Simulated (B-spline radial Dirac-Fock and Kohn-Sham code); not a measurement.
Cm: scattering cross sections and density moments

System: neutral curium, [Rn] 5f7 6d1 7s2.

The run's input, task.json:

```json
{"items": [{
  "Z": 96,
  "q": 0,
  "cfg": [[1, 0, 2], [2, 0, 2], [2, 1, 6], [3, 0, 2], [3, 1, 6], [3, 2, 10], [4, 0, 2], [4, 1, 6], [4, 2, 10], [4, 3, 14], [5, 0, 2], [5, 1, 6], [5, 2, 10], [5, 3, 7], [6, 0, 2], [6, 1, 6], [6, 2, 1], [7, 0, 2]],
  "A": 247,
  "rrms": 5.8153,
  "do": ["scatter"],
  "s": [0.0, 0.05, 0.1, 0.15, 0.2, 0.25, 0.3, 0.35, 0.4, 0.45, 0.5, 0.6, 0.7, 0.8, 0.9, 1.0, 1.1, 1.2, 1.4, 1.6, 1.8, 2.0, 2.5, 3.0, 3.5, 4.0, 5.0, 6.0],
  "pz": [0, 0.1, 0.2, 0.3, 0.4, 0.5, 0.6, 0.8, 1.0, 1.2, 1.4, 1.6, 1.8, 2.0, 2.5, 3.0, 4.0, 5.0, 7.0, 10.0, 15.0, 20.0, 30.0, 40.0, 60.0, 100.0],
  "hv_scatter": [1000, 2000, 5000, 8047.8, 10000, 17479.3, 20000, 30000, 50000, 100000, 200000, 500000, 1000000]
}]}
```

Launch: `python xray_run.py task.json out`

Calculated with a radial finite-basis atomic code, using Dirac-Fock densities.

| Quantity | Value |
| --- | --- |
| Sum of ⟨r⟩ | 59.32 bohr |
| Sum of ⟨r²⟩ | 101.3 bohr² |
| Sum of ⟨1/r⟩ | 850.65 per bohr |
| Langevin diamagnetic susceptibility | -80.2 × 10⁻⁶ cm³/mol |
| Lamb shielding (α²/3)Σ⟨1/r⟩ | 15100 ppm |

Coherent scattering is the Thomson cross section weighted by f₀², without anomalous dispersion; incoherent scattering is Klein-Nishina weighted by S. The Lamb formula is the non-relativistic shielding expression. Electron correlation is left out.

```csv
hν (keV),coherent (b),incoherent (b),incoherent per electron (b)
1,5865,1.683,0.0175
2,5343,4.126,0.0430
5,3848,10.35,0.108
8.0478,2833,15.21,0.158
10,2383,17.79,0.185
17.4793,1379,25.23,0.263
20,1179,27.01,0.281
30,697.0,31.95,0.333
50,338.8,36.97,0.385
100,111.6,39.04,0.407
200,33.68,35.66,0.371
500,6.303,26.92,0.280
1000,1.675,20.02,0.209
```

Incoherent scattering overtakes coherent scattering between 100 and 200 keV.
